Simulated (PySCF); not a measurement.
Structure problem from calculated spectra and properties.

Formula: C6H13NOSi.

| Quantity | Value |
| --- | --- |
| 1H NMR | chemical shifts (computed TMS as zero) by class: 8.10 (1 H), 4.16 (2 H), 3.66 (3 H), 2.73 (2 H), 0.95 (2 H), 0.11 (3 H) ppm [GIAO PBE0/pcSseg-1] |
| Rotational structure | rotational constants A, B, C: 2.535, 0.678, 0.607 GHz [GFN2-xTB] |
| 13C NMR | chemical shifts (computed TMS as zero) by class: 215.8 (1 C), 167.8 (1 C), 45.0 (1 C), 42.8 (1 C), 7.6 (1 C), -6.4 (1 C) ppm [GIAO PBE0/pcSseg-1] |
| Dipole | 2.32 D [PBE0/pcSseg-1] |
| NMR, other nuclei | isotropic shieldings of nuclei other than C and H, by class: -124 (1 N), -379 (1 O), 389 (1 Si) ppm [GIAO PBE0/pcSseg-1] |

Electronic properties: PySCF, gas phase, density fitting. Levels stand in brackets. Geometry: GFN2-xTB, one conformer, isolated molecule. GFN2-xTB frequencies show an imaginary mode (26i cm⁻¹), so this geometry is no minimum at that level. Each NMR value is the plain mean over a class of atoms that symmetry, rotation or inversion makes alike.

Question: What is the compound? Reason from the data.

Answer: Numbering: `[CH3:1]/[N:2]=[CH:3]\[C:4](=[O:5])[CH2:6][CH2:7][SiH2:8][CH3:9]`. Its formula, C6H13NOSi, gives 2 degrees of unsaturation: 0 rings and 2 π bonds in the structure found. 6 carbons fall into 6 classes; from least to most shielded: ketone carbonyl carbon [C4] (215.8 ppm), imine carbon [C3] (167.8 ppm), N-methyl carbon [C1] (45.0 ppm), sp3 carbon next to a carbonyl [C6] (42.8 ppm), sp3 carbon bound to silicon [C7] (7.6 ppm), Si-methyl carbon [C9] (-6.4 ppm). Hydrogen classes from least to most shielded: 1 H on an imine carbon, C3 (8.10 ppm), 2 H on an SiH2 silicon, Si8 (4.16 ppm, a mean of values up to 0.7 ppm apart in this geometry), 3 H on an N-methyl carbon, C1 (3.66 ppm), 2 H on an sp3 carbon next to a carbonyl, C6 (2.73 ppm), 2 H on an sp3 carbon bound to silicon, C7 (0.95 ppm, a mean of values up to 0.6 ppm apart in this geometry), 3 H on an Si-methyl carbon, C9 (0.11 ppm). The other shieldings belong to: -124 ppm, imine nitrogen [N2]; -379 ppm, ketone oxygen [O5]; 389 ppm, SiH2 silicon [Si8]. The optimised geometry has point group C1 and is an asymmetric top. Structure: `C(/C(CC[SiH2]C)=O)=N/C`. Computed isomers that give other values at the same levels: `C=CC[SiH2]N(C)C(C)=O` (13C chemical shifts (computed TMS as zero) by class: 182.1 (1 C), 143.7 (1 C), 119.9 (1 C), 33.7 (1 C), 24.1 (1 C), 20.9 (1 C) ppm); `C=NC(=O)[C@@H]([SiH3])C(C)C` (13C chemical shifts (computed TMS as zero) by class: 185.2 (1 C), 144.9 (1 C), 46.7 (1 C), 34.2 (1 C), 26.0 (1 C), 24.4 (1 C) ppm); `CCC(C#N)(CC)O[SiH3]` (13C chemical shifts (computed TMS as zero) by class: 123.9 (1 C), 74.2 (1 C), 37.7 (2 C), 11.2 (2 C) ppm). The assignments are read from this structure; whether some other isomer fits the data as well wasn't checked.

The values belong to the conformer `[CH3:1]/[N:2]=[CH:3]\[C:4](=[O:5])[CH2:6][CH2:7][SiH2:8][CH3:9]`: N2–C3–C4–O5 -69°, C3–C4–C6–C7 -168°, C4–C6–C7–Si8 63°, C6–C7–Si8–C9 167°.

Run times: 4 timed runs behind this (PBE0/pcSseg-1 NMR shielding; inputs of 22 atoms) took 50 to 66 s of wall time each, on one thread of Arm Neoverse V1 (where recorded). Some hosts were shared with other jobs.
